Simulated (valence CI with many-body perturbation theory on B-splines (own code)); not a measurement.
**Ac58+: what the settings do**

Calculated by relativistic CI+MBPT: three valence electrons over a frozen Dirac-Fock core [Ar] 3d10, a basis of 6 s, 6 p, 5 d, 3 f, 1 g functions for each j, with the one-electron correlation potential Σ1, the two-electron term Σ2, the three-electron term Σ3, Breit, model QED; selected CI, second order for the rest, scaled by the run's own slope (own B-spline code, finite nucleus).

The last digits are not significant, and no measured levels were compared; by estimate large intervals hold to a few tenths of a per cent, small ones and those within an open d or f shell to about a per cent.

The reference run has the lowest level (4s^2 4p1/2) J=1/2 and an ionisation energy of 3893.78 eV. Its largest variational space holds 2852 state functions.

Levels are named by their leading jj configuration (3d3/2^4 stands for four electrons in 3d with j = 3/2), which in mixed levels can hold well under half, so a name can repeat and another be missing. Letters in brackets count levels of one name in rising energy.

Changed runs:
A. three-electron term on → off; box radius (bohr) 1.9425 → 1.92
B. highest l in the core sums 6 → 5
C. size limit of the variational space 10000 → 3000; second order for the rest on → off
D. scale of Σ1 1 → -1 (bad on purpose)

Excitation energies of the reference run in cm⁻¹, and shifts in cm⁻¹:

```
                     Level  Reference      A       B     C      D
        (4s 4p1/2^2) J=1/2    1115800    -61     +45     0  +2821
        (4s^2 4p3/2) J=3/2    2129330    -18     +34     0  -7016
(4s 4p1/2 4p3/2) J=3/2 [a]    3096300   -179     +79  +0.1  -4135
    (4s 4p1/2 4p3/2) J=5/2    3188340   -126     +78  +0.3  -4165
(4s 4p1/2 4p3/2) J=3/2 [b]    3311720    -55     +72  +0.4  -4097
    (4s 4p1/2 4p3/2) J=1/2    3331180    -37     +78  +0.3  -4214
        (4s^2 4d3/2) J=3/2    3877770    -21     -83  +0.2  -1602
        (4s^2 4d5/2) J=5/2    4300660    -45     -82  +0.4  -4250
     (4p1/2^2 4p3/2) J=3/2    4421000   -137    +114  +0.1  -1272
(4s 4p1/2 4d3/2) J=3/2 [a]    4758210   -251     -42  +0.1  +1433
    (4s 4p1/2 4d3/2) J=5/2    4843780   -195     -45  +0.2  +1389
    (4s 4p1/2 4d3/2) J=1/2    4980240    -70     -46  +0.4  +1357
    Ionisation energy (eV)    3893.78  +0.06  +0.015     0  -4.35
```

Cost: 5 timed runs behind this took 15 to 18 s of wall time each (median 17 s), on one thread of Intel Xeon 6975P-C (Granite Rapids). The hosts were shared with other jobs, which can slow a run.
